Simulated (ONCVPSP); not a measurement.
## Plane-wave convergence, ONCV potential for thorium (Th)

```
Element                 : thorium (Th)
Generator               : ONCVPSP 4.0.1
Type                    : optimised norm-conserving Vanderbilt (ONCV)
Functional              : LDA (Perdew-Wang 92)
Relativity              : fully relativistic
Frozen core             : [Xe] 4f14 5d10
Valence charge          : 12
Reference configuration : 6s2 6p6 6d2 7s1.5 (charge +0.5)
Partial waves           : 6s+7s: rc 2.40 bohr, ncon 3, nbas 7, qcut 4.1 1/bohr, 2 projectors; 6p: rc 2.25 bohr, ncon 3, nbas 6, qcut 5.3 1/bohr, 2 projectors, debl 3.7 Ha; 6d: rc 3.45 bohr, ncon 5, nbas 10, qcut 4.2 1/bohr, 2 projectors, debl 1.9 Ha; f scattering state at 0.45 Ha: rc 2.95 bohr, ncon 4, nbas 7, qcut 3.8 1/bohr, 2 projectors, debl 2.5 Ha
Local potential         : polynomial inside 1.80 bohr (lpopt 3, dvloc0 -1 Ha)
Core correction         : Teter function, fcfact 4.75, rcfact 1.5
```

Open shells are filled in proportion to 2j + 1.

In the f channel the program set the typed energies aside and used -0.238, 2.262 Ha (j = l + 1/2; the other j can differ).

Q: For each optimised wave give the share of its norm inside rc, the residual kinetic energy above qcut (Ha) and the cutoffs (Ha) for errors of 10, 1, 0.1 and 0.01 mHa per electron.

A:

| wave | norm inside rc | residual KE | 10 mHa | 1 mHa | 0.1 mHa | 0.01 mHa |
| --- | --- | --- | --- | --- | --- | --- |
| 6s | 0.949 | 6.3e-05 | 4.0 | 6.4 | 8.0 | 26.8 |
| 7s | 0.089 | 1.0e-04 | 2.8 | 6.5 | 9.0 | 26.2 |
| 6p j=3/2 | 0.720 | 9.6e-06 | 7.2 | 10.2 | 12.1 | 14.8 |
| p projector 2 j=3/2 | 0.107 | 1.9e-04 | 9.3 | 12.1 | 18.2 | 33.6 |
| 6p j=1/2 | 0.840 | 1.2e-05 | 4.3 | 9.8 | 12.0 | 15.1 |
| p projector 2 j=1/2 | 0.131 | 2.3e-04 | 8.7 | 12.1 | 19.9 | 40.6 |
| 6d j=5/2 | 0.676 | 2.2e-07 | 3.1 | 4.3 | 5.3 | 6.2 |
| d projector 2 j=5/2 | 0.216 | 1.7e-05 | 4.2 | 5.5 | 6.9 | 11.1 |
| 6d j=3/2 | 0.720 | 9.4e-08 | 3.4 | 4.7 | 5.8 | 6.7 |
| d projector 2 j=3/2 | 0.219 | 9.1e-06 | 4.5 | 6.0 | 7.0 | 8.3 |
| f projector 1 j=7/2 | 0.935 | 6.6e-02 | 18.7 | 23.3 | 31.0 | 48.2 |
| f projector 2 j=7/2 | 0.212 | 5.9e-01 | 27.9 | 31.9 | 41.4 | 61.3 |
| f projector 1 j=5/2 | 0.944 | 7.0e-02 | 18.9 | 23.4 | 31.3 | 49.1 |
| f projector 2 j=5/2 | 0.213 | 6.1e-01 | 28.0 | 32.0 | 41.6 | 61.6 |

The occupied waves need 10 Ha and 12 Ha for 1 and 0.1 mHa. The cutoffs count occupied waves only; projector 2 of the f channel, the hardest unoccupied one, needs 32 Ha at the loose tolerance. Note: no bound ghost flagged; GHOST(+) flagged for s at 42.6 eV, p3/2 at 145.7 eV.

The ONCVPSP run behind this took 13 s of wall time on one thread (processor not recorded).
